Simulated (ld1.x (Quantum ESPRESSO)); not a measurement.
## Po (Z = 84): variants of one TM potential

Base potential:

ld1.x (Quantum ESPRESSO) 7.5 input, shortened:

```
&input
   title='Po', zed=84., rel=1, dft='PBE', iswitch=3,
   config='[Xe] 4f14 5d10 6s1.75 6p4.25'
 /
 &inputp
   pseudotype=2, tm=.true., lloc=1,
   nlcc=.false.
 /
3
6S  1  0   1.75   0.00  1.90  1.90  0.0
5D  3  2  10.00   0.00  1.25  1.25  0.0
6P  2  1   4.25   0.00  1.95  1.95  0.0
 &test
   configts(1)='5d10 6s1.75 6p4.25'
 /
```

All-electron outer shells of the reference configuration (PBE, scalar-relativistic, ld1.x):

```tsv
shell	level (eV)	outermost node (bohr)	outermost maximum (bohr)
5s	-172.34	0.43	0.76
5p	-106.62	0.47	0.83
5d	-33.63	0.50	0.99
6s	-17.16	0.96	1.79
6p	-5.79	1.11	2.30
```

Cutoffs, loose and tight: the cutoffs (Ry, on a coarse ladder) from which the occupation-weighted sum of valence levels, in a spherical-Bessel basis at the reference potential, stays within 10 and 1 mRy of its value at 400 Ry. They do not see the model core or the augmentation charge, which bear on the density cutoff. Test errors are all-electron minus pseudo excitation energies from the reference, over the configurations 5d10 6s2 6p4; 5d10 6s2 6p3; 5d10 6s2 6p2; 5d9 6s2 6p4; 5d10 6s2 6p4.3; 5d10 6s1 6p4; 5d9 6s2 6p5. A dash means not determined; rows that change the core or the reference have their own tests.

```tsv
change	outcome	cutoff, loose	cutoff, tight	bound ghosts	largest test error (meV)
base	generated	90 Ry	120 Ry	none	-182
core correction a·sin(br)/r model core inside 0.86 bohr	generated	90 Ry	120 Ry	none	-227
core correction a·sin(br)/r model core inside 1.04 bohr	generated	90 Ry	120 Ry	none	-225
core correction a·sin(br)/r model core inside 1.28 bohr	generated	90 Ry	120 Ry	none	-214
core correction a·sin(br)/r model core inside 1.48 bohr	generated	90 Ry	120 Ry	none	-201
```

(1) What comes out with this change to the base: core correction a·sin(br)/r model core inside 0.58 bohr?

Results:

(1) outcome: failed: run_pseudo: Errors in PS-KS equation. Cause: the pseudo-atom solver did not find the valence states with the expected number of nodes, which is the usual sign of a ghost state.

Run times: 6 timed runs behind this (1 unconverged or failed) lasted 1.1 to 3.2 s of wall time each (median 3 s), on one thread (processor not recorded).
